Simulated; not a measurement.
The numbers below are computed, except where a source is named.
All-electron atom: Bh III in [Rn] 5f14 6d3 7s1 7d1 (not the ground configuration). Level of theory: Dirac Kohn-Sham, PBE, spin-unpolarised, spherical densities, finite nucleus; open shells fill j = l - 1/2 first; Fermi nuclear charge, rms radius 5.97 fm (estimated from 0.836 A^(1/3) + 0.57 fm) (a radial shooting solver on a logarithmic mesh with Libxc functionals).

X-ray form factor f0, the Fourier transform of the density (f0(0) = 105):

sin(theta)/lambda (1/angstrom)  f0 (electrons)
0.05                                   103.596
0.1                                    100.326
0.15                                    96.264
0.2                                     91.707
0.25                                    86.902
0.3                                     82.121
0.4                                     73.242
0.5                                     65.592
0.6                                     59.177
0.8                                     49.360
1                                       42.343
1.25                                    35.918
1.5                                     30.921
2                                       23.086

Timing: the calculation behind this took 0.24 s on one thread (processor not recorded).
